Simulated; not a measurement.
A set of 12 reactions (hydrolysis), with CCSD(T)/CBS values in kJ/mol:

```json
{"reaction": "`B[Si](C)(F)[SiH3]` + H₂O → `B[Si](O)(F)[SiH3]` + CH₄", "ΔE": "-98.4"}
{"reaction": "`[NH2][SnH2][Br]` + H₂O → `[OH][SnH2][Br]` + NH₃", "ΔE": "-25.4"}
{"reaction": "`FCOC(F)[SiH3]` + H₂O → `OC(F)[SiH3]` + `OCF`", "ΔE": "10.3"}
{"reaction": "`[SiH3]OC1=CS1` + H₂O → `OC1=CS1` + `O[SiH3]`", "ΔE": "11.5"}
{"reaction": "`COC(N)(F)F` + H₂O → `COC(O)(F)F` + NH₃", "ΔE": "0.8"}
{"reaction": "`[NH2][Y]([NH2])[NH2]` + H₂O → `[NH2][Y]([NH2])[OH]` + NH₃", "ΔE": "-78.7"}
{"reaction": "`N=C(N)Cl` + H₂O → `N=C(N)O` + HCl", "ΔE": "-12.1"}
{"reaction": "`CO[SiH](C)N` + H₂O → `CO[SiH](C)O` + NH₃", "ΔE": "-46.6"}
{"reaction": "`C[CH](C)[SnH3]` + H₂O → `C[CH](O)[SnH3]` + CH₄", "ΔE": "48.7"}
{"reaction": "`BO[SiH]([SiH3])Cl` + H₂O → `O[SiH]([SiH3])Cl` + `BO`", "ΔE": "-6.6"}
{"reaction": "`COC(N)(F)F` + H₂O → `COC(N)(O)F` + H–F", "ΔE": "-5.5"}
{"reaction": "`[SH][Al]([Cl])[Cl]` + H₂O → `[OH][Al]([SH])[Cl]` + HCl", "ΔE": "25.4"}
```

Computed with an electronic-structure code on PBE0-D4/def2-TZVP structures; ΔE is electronic, products minus reactants. CCSD(T)/CBS is the MP2 limit (def2-TZVPP, def2-QZVPP) plus CCSD(T) − MP2 in def2-TZVPP, frozen cores. This one scheme is used for every species. DFT in def2-TZVPP. B3LYP here is the variant with VWN-RPA as its local correlation; programs differ in this. Elements past krypton have def2 core potentials. For Br, Sn, Y outer-core shells are correlated without core-valence functions, which leaves a few kJ/mol of doubt a bond. Scalar relativity is left out up to krypton. One conformer a species, not always the lowest.

Question: Give the mean, mean absolute and largest difference (level minus CCSD(T)/CBS, kJ/mol) for: r2SCAN-D4, ωB97X-V, ωB97M-V, PBE, r2SCAN, B3LYP, HF/def2-TZVPP, MP2/def2-TZVPP, CCSD/def2-TZVPP, CCSD(T)/def2-TZVPP, HF/def2-QZVPP, SCS-MP2/def2-QZVPP, MP2/CBS(def2), CCSD/CBS(def2). (An estimate is asked.)

Answer: Computed: 
| level | mean | mean absolute | largest |
| --- | --- | --- | --- |
| r2SCAN-D4 | -4.5 | 5.6 | -13.1 |
| ωB97X-V | -5.0 | 5.8 | -12.7 |
| ωB97M-V | -4.1 | 4.9 | -10.4 |
| PBE | -4.3 | 6.5 | -15.8 |
| r2SCAN | -5.1 | 6.4 | -14.2 |
| B3LYP | -7.4 | 8.8 | -20.0 |
| HF/def2-TZVPP | -9.4 | 11.5 | -26.3 |
| MP2/def2-TZVPP | -0.9 | 1.9 | 3.7 |
| CCSD/def2-TZVPP | -3.5 | 3.9 | -10.6 |
| CCSD(T)/def2-TZVPP | -2.6 | 2.7 | -6.2 |
| HF/def2-QZVPP | -9.2 | 11.3 | -25.9 |
| SCS-MP2/def2-QZVPP | -1.6 | 1.8 | -6.3 |
| MP2/CBS(def2) | 1.6 | 2.6 | 7.7 |
| CCSD/CBS(def2) | -1.0 | 1.2 | -4.4 |

The largest T1 diagnostic in the set is 0.014, for `BO` (customary mark 0.02).

CCSD(T)/CBS is a level of theory with its own doubt, and the functionals carry their triple-zeta basis error, so these figures describe this set and don't rank the functionals.

Wall-clock times of runs on species here (2 to 14 atoms): PBE0-D4/def2-TZVPP single point (31 runs), 0.15 to 13 s each on 2 to 4 threads, plus one NVIDIA H100 GPU for 2 of the runs; B97M-V/def2-TZVPP single point (21 runs), 0.45 to 18 s each on 2 to 4 threads; MP2/def2-QZVPP single point (25 runs), 3.8 to 46 s each on 2 to 4 threads, plus one NVIDIA H100 GPU for 2 of the runs; CCSD(T)/def2-TZVPP single point (31 runs), 0.25 s to 8.3 min each on 2 to 4 threads, plus one NVIDIA H100 GPU for 2 of the runs. They ran on various AMD EPYC, Arm Neoverse and Intel Xeon processors (where recorded). Some hosts and some GPUs were shared with other jobs. The program was a development build.
